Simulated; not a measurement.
Reactions of `C[SiH2][S][SbH2]`.

Computed with an electronic-structure code on PBE0-D4/def2-TZVP structures; ΔE is electronic, products minus reactants. CCSD(T)/CBS is the MP2 limit (def2-TZVPP, def2-QZVPP) plus CCSD(T) − MP2 in def2-TZVPP, frozen cores. This one scheme is used for every species, atoms too. DFT in def2-TZVPP. Open shells (•) are unrestricted, without spin–orbit coupling. Spin–orbit coupling would lower the free atoms: a little for C, S, Si. def2 core potentials past Kr. For Sb, Ti outer-core shells are correlated without core-valence functions, so the limit isn't a true one: a few kJ/mol of doubt a bond, and 10 to 20 or more in all where bonds break to atoms. Scalar relativity is left out up to krypton. Each species was taken in one conformer, which may not be the lowest.

```csv
reaction,B2PLYP (kcal/mol)
`C[SiH2][S][SbH2]` + `NB(O)F` → `C[SiH2]OB(N)F` + `[SH][SbH2]`,-10.8
`C[SiH2][S][SbH2]` + `BNC` → `BN(C)[SiH2]C` + `[SH][SbH2]`,6.4
`C[SiH2][S][SbH2]` → `SC[SiH2][SbH2]`,31.8
`C[SiH2][S][SbH2]` + `[SH][Ti]([Cl])([Cl])[Cl]` → `C[SiH2][S][Ti]([Cl])([Cl])[Cl]` + `[SH][SbH2]`,-3.2
`C[SiH2][S][SbH2]` → `C[SiH2][S]`• + `[SbH2]`•,58.4
`C[SiH2][S][SbH2]` + `BN[SiH3]` → `BN([SiH3])[SiH2]C` + `[SH][SbH2]`,4.8
`C[SiH2][S][SbH2]` → `[SH][SbH2]` + `C[SiH]`,69.9
`C[SiH2][S][SbH2]` → C• + 7 H• + S• + Sb• + Si•,794.6
`C[SiH2][S][SbH2]` → `C[S][SbH2]` + `[SiH2]`,84.0
`C[SiH2][S][SbH2]` + `BS` → `BS[SiH2]C` + `[SH][SbH2]`,2.8
```

Task: Give the CCSD(T)/CBS values in the same order. (Best estimate.)

Result: the program gave: -8.9, 6.6, 31.7, -4.0, 65.1, 4.8, 72.6, 810.1, 86.2, 3.4 kcal/mol.

Largest T1 diagnostic: 0.026, for `[SH][Ti]([Cl])([Cl])[Cl]`, so its coupled-cluster energy is less sure.

Wall-clock times of runs on species here (3 to 15 atoms): PBE0-D4/def2-TZVPP single point (18 runs), 0.25 to 16 s each on 2 to 4 threads, plus one NVIDIA H100 GPU for 3 of the runs; PBE0-D4/def2-TZVP vibrational analysis (15 runs), 0.9 s to 3.7 min each on 2 to 4 threads, plus one NVIDIA H100 GPU for 2 of the runs. They ran on various AMD EPYC, Arm Neoverse and Intel Xeon processors (where recorded). Some hosts and some GPUs were shared, so the times are rough. The program was a development build.
